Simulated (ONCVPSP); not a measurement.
## Building the ONCV potential for astatine (PBE, scalar-relativistic).

The input file (ONCVPSP 4.0.1):

```
# ATOM AND REFERENCE CONFIGURATION
# atsym  z   nc   nv     iexc    psfile
  At 85.00   13    2        4      upf
#
#   n    l    f
    1    0    2.00
    2    0    2.00
    2    1    6.00
    3    0    2.00
    3    1    6.00
    3    2   10.00
    4    0    2.00
    4    1    6.00
    4    2   10.00
    4    3   14.00
    5    0    2.00
    5    1    6.00
    5    2   10.00
    6    0    2.00
    6    1    5.00
#
# PSEUDOPOTENTIAL AND OPTIMIZATION
# lmax
    1
#
#   l,   rc,      ep,       ncon, nbas, qcut
    0    1.35    0.00    4    7    4.90
    1    2.05    0.00    4    7    3.80
#
# LOCAL POTENTIAL
# lloc, lpopt,  rc(5),   dvloc0
    4    5    0.90    6.00
#
# VANDERBILT-KLEINMAN-BYLANDER PROJECTORs
# l, nproj, debl
    0    1    2.40
    1    3    1.40
#
# MODEL CORE CHARGE
# icmod, fcfact, rcfact
    3    2.75    1.35
#
# LOG DERIVATIVE ANALYSIS
# epsh1, epsh2, depsh
   -2.00    5.00    0.02
#
# OUTPUT GRID
# rlmax, drl
    6.00    0.01
#
# TEST CONFIGURATIONS
# ncnf
    4
# nvcnf
#   n    l    f
    2
    6    0    2.00
    6    1    4.00
#
    2
    6    0    2.00
    6    1    3.00
#
    2
    6    0    2.00
    6    1    2.00
#
    2
    6    0    1.00
    6    1    5.00
#
```

Command:

```bash
oncvpsp.x < At.dat > At.out
```

The program printed (shortened: citation, most of the input echo, consistency checks and plot data are left out):

```
ONCVPSP  (Optimized Norm-Conservinng Vanderbilt PSeudopotential)
scalar-relativistic version 4.0.1

#   n    l    f        energy (Ha)
    1    0    2.00    -3.5259078E+03
    2    0    2.00    -6.3919968E+02
    2    1    6.00    -5.4342919E+02
    3    0    2.00    -1.5595694E+02
    3    1    6.00    -1.2879705E+02
    3    2   10.00    -1.0241923E+02
    4    0    2.00    -3.6733021E+01
    4    1    6.00    -2.7841904E+01
    4    2   10.00    -1.7958940E+01
    4    3   14.00    -7.1474261E+00
    5    0    2.00    -6.8546712E+00
    5    1    6.00    -4.2933708E+00
    5    2   10.00    -1.4561450E+00
    6    0    2.00    -7.1198927E-01
    6    1    5.00    -2.4501323E-01

Reference configufation results
  iterations    24
  all-electron total energy (Ha)   -2.28679255D+04

Begin loop to  construct optimized pseudo wave functions
and semi-local pseudopoentials for all angular momenta

Calculating optimized projector #   1

 for l=   0

    Fraction of norm inside rc  0.148509
    Optimizing pswf for qcut=   4.89 a_B^-1,  ecut=  11.94 Ha

optimize: ERROR ps0norm > uunorm, code will stop
```

The run stopped because the continuity conditions at rc already need more norm inside rc than the all-electron wave has, so norm conservation cannot be met.

The run took about 0.39 s on one core of a shared server CPU.
